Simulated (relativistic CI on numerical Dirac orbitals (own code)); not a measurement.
## Calculated levels, Th⁸⁺

These numbers are calculated, not measured: Dirac-Coulomb-Breit CI, KLI orbitals optimised for each configuration, model QED (radiative potential, 1s self-energy scaled to tabulated hydrogen-like ionisation energies), unscaled Slater integrals (own radial code, finite nucleus).

Configurations in the expansion (outside the closed core [Xe] 4f14): 5d10 6s2 6p2, 5d10 6s 6p3, 5d10 6s2 6p 5f, 5d10 6s2 6p 6d, 5d10 6p4, 5d10 6s 6p2 6d, 5d10 6s2 5f 6d, 5d10 6s2 6p 6f, 5d10 6s2 6p 7s, 5d10 6s 6p2 5f, 5d10 6s2 5f 7s, 5d10 6s 6p 5f2, 5d10 6s2 6p 6g, 5d10 6s2 6p 7p, 5d10 6s 6p2 6f, 5d10 6p3 5f, 5d9 6s2 6p2 5f, 5d10 6s2 5f 5g, 5d10 6p3 6d, 5d10 6s 6p2 6g, 5d10 6s2 6p 7d, 5d10 6s 6p 6d2, 5d10 6s2 6p 5g, 5d10 6s 6p2 7s, 5d10 6s2 6d 6f, 5d10 6s2 5f2, 5d10 6s 5f2 6d, 5d10 6s2 6d2, 5d10 6s 6d3, 5d10 6p2 5f2, 5d10 6p 5f3, 5d10 6p 5f2 6d, 5d10 6p 5f2 6f, 5d10 6p 5f2 7s, 5d10 6p2 6d2, 5d10 6p 5f 6d2, 5d10 6p 6d3, 5d10 6p 6d2 6f, 5d10 6p 6d2 7s, 5d10 6s2 6f2, 5d10 6s 6d 6f2, 5d10 6s2 6d 7s, 5d10 6s 6d2 7s, 5d10 6s 6p 5f 6d, 5d10 6s 5f 6d2, 5d10 6s 5f 6d 6f, 5d10 6s 5f 6d 7s, 5d10 6s2 5f 6f, 5d10 6s2 5g2, 5d10 6s 5g2 6d, 5d10 6s2 7s2, 5d10 6s 6d 7s2, 5d10 6s 6p 5f 7s, 5d10 6s 5f2 7s, 5d10 6p 5f 6d 7s, 5d10 6s 5f 6f 7s, 5d10 6s 5f 7s2. Double excitations out of closed p, d and f shells are left out; levels of such configurations are missing from the list, as are those of other unlisted configurations, and high levels can miss mixing partners. These lack a partner that the ground configuration has and come out too high: 5d9 6s2 6p2 5f, 5d10 6s 6p2 6f, 5d10 6s 6p2 6g, 5d10 6s2 6p 6g, 5d10 6s2 6p 7p.

The lowest level is 5d10 6s2 6p2 3P_0, with 74 % of that term; Hund's rules for 5d10 6s2 6p2 give 3P with J = 0, in agreement.

```
No.   Configuration  Term  J   E (eV)   %  Lifetime (s)       jj configuration (%)
  1    5d10 6s2 6p2    3P  0   0.0000  74                             6p1/2^2 (98)
  2    5d10 6s2 6p2    3P  1   8.9792  98      2.06e-04           6p1/2 6p3/2 (98)
  3    5d10 6s2 6p2    1D  2   9.8989  58      2.63e-03           6p1/2 6p3/2 (97)
  4    5d10 6s2 6p2    3P  2  19.5711  58      9.30e-05               6p3/2^2 (93)
  5    5d10 6s2 6p2    1S  0  22.1219  72      5.45e-05               6p3/2^2 (96)
  6  5d10 6s2 6p 5f    3G  3  22.2102  69      2.64e-03           6p1/2 5f5/2 (98)
  7  5d10 6s2 6p 5f    3D  3  23.3838  44      3.69e-04           6p1/2 5f7/2 (98)
  8  5d10 6s2 6p 5f    3F  2  23.6459  56      3.10e-05           6p1/2 5f5/2 (92)
  9  5d10 6s2 6p 5f    3G  4  23.7084  46      5.65e-04           6p1/2 5f7/2 (97)
 10     5d10 6s 6p3   5S°  2  26.2355  46      1.38e-09              6s 6p3/2 (88)
 11     5d10 6s 6p3   3D°  1  29.3804  45      1.12e-10              6s 6p3/2 (83)
 12  5d10 6s2 6p 5f    1F  3  32.0231  38      2.17e-05           6p3/2 5f5/2 (91)
 13  5d10 6s2 6p 5f    3F  4  32.5939  55      7.42e-05           6p3/2 5f7/2 (55)
 14  5d10 6s2 6p 5f    3D  2  33.1262  55      2.50e-05           6p3/2 5f5/2 (95)
 15  5d10 6s2 6p 5f    3G  5  33.1503  98      2.10e-04           6p3/2 5f7/2 (98)
 16  5d10 6s2 6p 5f    3D  3  33.2845  53      4.46e-06           6p3/2 5f7/2 (90)
 17  5d10 6s2 6p 5f    3D  1  33.7178  98      3.00e-05           6p3/2 5f5/2 (98)
 18     5d10 6s 6p3   3D°  2  34.1828  42      4.44e-09      6s 6p1/2 6p3/2^2 (79)
 19  5d10 6s2 6p 5f    1G  4  34.3265  74      5.24e-05           6p3/2 5f5/2 (53)
 20  5d10 6s2 6p 6d   3F°  2  34.7120  63      8.64e-10           6p1/2 6d3/2 (89)
 21  5d10 6s2 6p 5f    1D  2  35.3089  67      7.69e-06           6p3/2 5f7/2 (94)
 22     5d10 6s 6p3   3D°  3  35.8837  69      1.38e-09      6s 6p1/2 6p3/2^2 (69)
 23  5d10 6s2 6p 6d   3D°  1  37.5301  49      1.74e-11           6p1/2 6d3/2 (74)
 24  5d10 6s2 6p 6d   3F°  3  38.1976  43      7.21e-11           6p1/2 6d5/2 (57)
 25  5d10 6s2 6p 6d   3P°  2  38.3073  25      4.95e-11           6p1/2 6d5/2 (54)
 26     5d10 6s 6p3   3P°  0  38.3753  92      1.79e-10      6s 6p1/2 6p3/2^2 (92)
 27     5d10 6s 6p3   3P°  1  39.5753  38      5.08e-11      6s 6p1/2 6p3/2^2 (75)
 28  5d10 6s 6p2 5f   5G°  2  39.7763  34      6.15e-11      6s 6p1/2^2 5f5/2 (53)
 29  5d10 6s 6p2 5f   5G°  3  40.4543  32      2.07e-10      6s 6p1/2^2 5f5/2 (50)
 30     5d10 6s 6p3   1D°  2  40.5767  36      4.98e-11      6s 6p1/2 6p3/2^2 (47)
 31  5d10 6s 6p2 5f   5D°  4  40.8016  30      9.29e-10      6s 6p1/2^2 5f7/2 (87)
 32     5d10 6s 6p3   3S°  1  40.8963  35      3.13e-11      6s 6p1/2 6p3/2^2 (85)
 33  5d10 6s 6p2 5f   3G°  3  42.5821  39      4.92e-10      6s 6p1/2^2 5f7/2 (63)
 34  5d10 6s2 6p 6d   1D°  2  45.9052  32      3.62e-10           6p3/2 6d5/2 (53)
 35    5d10 6s2 5f2    3H  4  46.0953  94      1.45e-05               5f5/2^2 (88)
 36  5d10 6s2 6p 6d   3D°  2  46.3528  40      2.51e-11           6p3/2 6d3/2 (63)
 37  5d10 6s 6p2 5f   5G°  3  46.4166  22      5.59e-11  6s 6p1/2 6p3/2 5f5/2 (52)
 38  5d10 6s2 6p 6d   3F°  4  46.4325  75      1.51e-09           6p3/2 6d5/2 (75)
 39    5d10 6s2 5f2    3H  5  46.5430  98      2.62e-05           5f5/2 5f7/2 (98)
 40  5d10 6s2 6p 6d   3P°  1  46.6765  40      3.89e-11           6p3/2 6d3/2 (70)
 41    5d10 6s2 5f2    3F  2  46.8121  94      3.47e-07               5f5/2^2 (71)
 42    5d10 6s2 5f2    3H  6  46.9925  97      1.03e-04               5f7/2^2 (77)
 43  5d10 6s2 6p 6d   3P°  0  47.0282  73      6.61e-11           6p3/2 6d3/2 (73)
 44    5d10 6s2 5f2    3F  3  47.1201  98      6.02e-07           5f5/2 5f7/2 (98)
 45  5d10 6s 6p2 5f   5G°  4  47.1456  53      2.32e-09  6s 6p1/2 6p3/2 5f5/2 (46)
 46    5d10 6s2 5f2    3F  4  47.1947  59      1.05e-06           5f5/2 5f7/2 (86)
 47  5d10 6s 6p2 5f   5G°  3  47.2126  22      4.27e-11  6s 6p1/2 6p3/2 5f5/2 (47)
 48  5d10 6s 6p2 5f   5F°  2  47.2774  40      1.04e-10  6s 6p1/2 6p3/2 5f5/2 (77)
 49  5d10 6s 6p2 5f   5F°  1  47.5356  64      1.68e-10  6s 6p1/2 6p3/2 5f5/2 (80)
 50  5d10 6s 6p2 5f   5G°  5  47.5935  62      1.03e-08  6s 6p1/2 6p3/2 5f7/2 (90)
 51  5d10 6s2 6p 7s   3P°  0  47.5953  88      1.58e-11              6p1/2 7s (88)
 52  5d10 6s2 6p 7s   3P°  1  47.7791  51      1.62e-11              6p1/2 7s (74)
 53    5d10 6s2 5f2    1G  4  47.7925  56      2.05e-06               5f7/2^2 (92)
 54  5d10 6s 6p2 5f   3G°  3  48.3565  31      8.18e-10  6s 6p1/2 6p3/2 5f7/2 (87)
 55  5d10 6s 6p2 5f   3G°  4  48.6227  52      1.35e-09  6s 6p1/2 6p3/2 5f5/2 (50)
 56    5d10 6s2 5f2    1D  2  48.6478  70      2.10e-07           5f5/2 5f7/2 (57)
 57    5d10 6s2 5f2    3P  0  48.8988  95      2.88e-07               5f5/2^2 (70)
 58  5d10 6s 6p2 5f   3G°  5  49.0404  41      1.67e-09  6s 6p1/2 6p3/2 5f5/2 (47)
 59    5d10 6s2 5f2    3P  1  49.0646  98      1.90e-07           5f5/2 5f7/2 (98)
 60    5d10 6s2 5f2    1I  6  49.0847  97      4.53e-05           5f5/2 5f7/2 (77)
 61  5d10 6s 6p2 5f   5D°  2  49.3349  28      9.75e-11  6s 6p1/2 6p3/2 5f5/2 (51)
 62    5d10 6s2 5f2    3P  2  49.4043  74      2.98e-07               5f7/2^2 (79)
 63  5d10 6s2 6p 6d   1F°  3  49.4935  32      4.36e-11  6s 6p1/2 6p3/2 5f5/2 (40)
 64  5d10 6s 6p2 5f   5G°  6  49.5746  60      3.11e-09  6s 6p1/2 6p3/2 5f7/2 (89)
 65  5d10 6s2 6p 6d   1P°  1  49.5892  25      7.33e-11  6s 6p1/2 6p3/2 5f5/2 (33)
 66  5d10 6s 6p2 5f   3D°  2  49.9058  39      9.92e-11  6s 6p1/2 6p3/2 5f7/2 (67)
 67  5d10 6s 6p2 5f   5F°  4  50.0098  34      1.35e-09  6s 6p1/2 6p3/2 5f7/2 (58)
 68  5d10 6s2 6p 6d   3D°  3  50.2547  30      3.55e-11           6p3/2 6d5/2 (49)
 69  5d10 6s 6p2 5f   5D°  0  50.4590  64      1.27e-10  6s 6p1/2 6p3/2 5f5/2 (71)
 70  5d10 6s 6p2 5f   5D°  1  50.5427  32      7.90e-11           6p3/2 6d5/2 (39)
```

Energies count from the lowest computed level; ° marks odd parity; lifetimes are radiative, by E1, M1, E2 decay to levels of this space only. Filled j subshells are mostly left out of the jj labels.

The mean weight of the leading LS term, summed over parents, in these 70 levels is 57 %, and that of the leading jj configuration (from the same eigenvectors) 75 %, so jj coupling describes them better and the LS labels are nominal.

At this charge configurations can still be misplaced by up to about 7 % of their energy. Levels and lines within the n = 5 or 6 shells can be off by up to 10 % or somewhat more, and those that change n by about 2 %, since core polarisation is missing. Levels that differ in their count of f electrons can be misplaced by several ten thousand cm⁻¹, since the correlation energy of f electrons is missing or only estimated; rates across such gaps can be off by orders of magnitude.

LS names give the leading component of a level, which can be under half, so a name can repeat, a term be missing and a line seem to break the LS rules.

The run behind this needed 18 s of wall time on one thread of Arm Neoverse N1. The host was shared with other jobs, which can slow a run.
